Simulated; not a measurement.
Results of a calculation; reference values are marked as such.
Species: the technetium ion Tc3+. Configuration: [Ar] 3d10 4s1.75 4p6 4d4.25 (fractional occupations, a model configuration).

Code: a radial shooting solver on a logarithmic mesh with Libxc functionals. Model: Dirac Kohn-Sham, exchange-only PBE, spin-unpolarised, spherical densities, finite nucleus; open shells fill j = l - 1/2 first; Fermi nuclear charge, rms radius 4.4112 fm.

Energy parts (hartree):
total: -4281.62731
kinetic: 4449.49925
electron-nucleus: -10304.65861
Hartree: 1698.98451
exchange: -125.45246

Orbitals (lengths in bohr, moments of r in powers of bohr; <r^-3> diverges for s and p1/2; r(max) is where P^2 peaks):
1s1/2: occ. 2; eigenvalue (hartree) -767.6817; r(max) 0.02228; <r> 0.03428; small-component weight 2.46e-02
2s1/2: occ. 2; eigenvalue (hartree) -110.4665; r(max) 0.1263; <r> 0.1493; small-component weight 5.07e-03
2p1/2: occ. 2; eigenvalue (hartree) -101.9574; r(max) 0.09813; <r> 0.1271; small-component weight 5.08e-03
2p3/2: occ. 4; eigenvalue (hartree) -97.61058; <r^-3> 2594; r(max) 0.1020; <r> 0.1318; small-component weight 4.91e-03
3s1/2: occ. 2; eigenvalue (hartree) -20.15786; r(max) 0.3725; <r> 0.4152; small-component weight 1.37e-03
3p1/2: occ. 2; eigenvalue (hartree) -16.88823; r(max) 0.3594; <r> 0.4090; small-component weight 1.31e-03
3p3/2: occ. 4; eigenvalue (hartree) -16.16118; <r^-3> 439.9; r(max) 0.3689; <r> 0.4196; small-component weight 1.27e-03
3d3/2: occ. 4; eigenvalue (hartree) -10.37630; <r^-3> 65.00; r(max) 0.3097; <r> 0.3969; small-component weight 1.15e-03
3d5/2: occ. 6; eigenvalue (hartree) -10.23649; <r^-3> 61.82; r(max) 0.3125; <r> 0.4004; small-component weight 1.14e-03
4s1/2: occ. 1.75; eigenvalue (hartree) -3.77810; r(max) 0.9470; <r> 1.050; small-component weight 3.25e-04
4p1/2: occ. 2; eigenvalue (hartree) -2.81362; r(max) 1.002; <r> 1.137; small-component weight 2.78e-04
4p3/2: occ. 4; eigenvalue (hartree) -2.70198; <r^-3> 67.71; r(max) 1.026; <r> 1.165; small-component weight 2.67e-04
4d3/2: occ. 4; eigenvalue (hartree) -1.26749; <r^-3> 6.079; r(max) 1.227; <r> 1.519; small-component weight 1.62e-04
4d5/2: occ. 0.25; eigenvalue (hartree) -1.25474; <r^-3> 5.754; r(max) 1.236; <r> 1.532; small-component weight 1.59e-04

The highest occupied level is 4d5/2 at -34.143 eV. The density falls to 0.001 e/bohr^3 at r = 3.30 bohr. Summed over all electrons, <r^2> = 26.62 bohr^2, which gives a Langevin (diamagnetic) susceptibility term of -21.1 x 10^-6 cm^3/mol. The electron density at the nucleus is 1.001e+05 e/bohr^3.

Timing: the calculation behind this took 0.11 s of wall time on one thread (processor not recorded).
